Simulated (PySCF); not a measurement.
Intended: HIn, charge +1, doublet, at the geometry of the source list (a state made from the parent by changing its charge; the spin is typed, not shown lowest) (core potentials on In), HF/def2-TZVP, TDA in PySCF.

Here is a job for PySCF.
```python
from pyscf import gto, scf, tdscf

mol = gto.M(
    atom='''
In    0.58030000    0.14420000   -0.78290000
H    -0.58030000   -0.14420000    0.78290000
''',
    basis='def2-tzvp',
    ecp={'In': 'def2-tzvp'},
    charge=1,
    spin=1,
    verbose=4,
)

mf = scf.UHF(mol)
mf.kernel()
td = mf.TDDFT_TDA()
td.nstates = 5
td.kernel()
td.analyze(verbose=3)
```

What the program printed (banner, timings and long lists left out):

```
nuclear repulsion = 5.64025122311244
number of shells = 20
number of NR pGTOs = 99
number of NR cGTOs = 56
basis = def2-tzvp
ecp = {'In': 'def2-tzvp'}

******** <class 'pyscf.scf.uhf.UHF'> ********
method = UHF
initial guess = minao
damping factor = 0
level_shift factor = 0
DIIS = <class 'pyscf.scf.diis.CDIIS'>
diis_start_cycle = 1
diis_space = 8
diis_damp = 0
SCF conv_tol = 1e-09
SCF conv_tol_grad = None
SCF max_cycles = 50
direct_scf = True
direct_scf_tol = 1e-13
number electrons alpha = 11  beta = 10
Set gradient conv threshold to 3.16228e-05
init E= -156.40010452181

cycle= 1 E= -189.236299997336  delta_E= -32.8  |g|= 1.15  |ddm|= 31.7
cycle= 2 E= -189.469301175962  delta_E= -0.233  |g|= 0.44  |ddm|= 3.09
cycle= 3 E= -189.5163381439  delta_E= -0.047  |g|= 0.0675  |ddm|= 0.756
cycle= 4 E= -189.518772492424  delta_E= -0.00243  |g|= 0.0163  |ddm|= 0.143
cycle= 5 E= -189.519449759713  delta_E= -0.000677  |g|= 0.00349  |ddm|= 0.0855
cycle= 6 E= -189.519472719467  delta_E= -2.3e-05  |g|= 0.00111  |ddm|= 0.0157
cycle= 7 E= -189.519474501877  delta_E= -1.78e-06  |g|= 0.000268  |ddm|= 0.00499
cycle= 8 E= -189.51947462043  delta_E= -1.19e-07  |g|= 8.13e-05  |ddm|= 0.00108
cycle= 9 E= -189.519474645679  delta_E= -2.52e-08  |g|= 4.44e-05  |ddm|= 0.000488
cycle= 10 E= -189.519474657561  delta_E= -1.19e-08  |g|= 2.07e-05  |ddm|= 0.000425
cycle= 11 E= -189.519474660226  delta_E= -2.66e-09  |g|= 2.92e-06  |ddm|= 0.000291
cycle= 12 E= -189.519474660242  delta_E= -1.61e-11  |g|= 1e-06  |ddm|= 1.64e-05
Extra cycle  E= -189.519474660242  delta_E= -6.82e-13  |g|= 4.28e-07  |ddm|= 3.03e-06
converged SCF energy = -189.519474660242  <S^2> = 0.82193885  2S+1 = 2.0706896
Traceback (most recent call last):
  File "input.py", line 17, in <module>
  File "site-packages/pyscf/scf/hf.py", line 1813, in __getattr__
AttributeError: 'UHF' object has no attribute 'TDDFT_TDA'
```

Q: Diagnose this run.

A: The class name is misspelt. The run stops with an error: `AttributeError: 'UHF' object has no attribute 'TDDFT_TDA'`. Mend: TDA.
```diff
 mf.kernel()
-td = mf.TDDFT_TDA()
+td = mf.TDA()
 td.nstates = 5
```
The mended run converges to -189.51947 Eh.
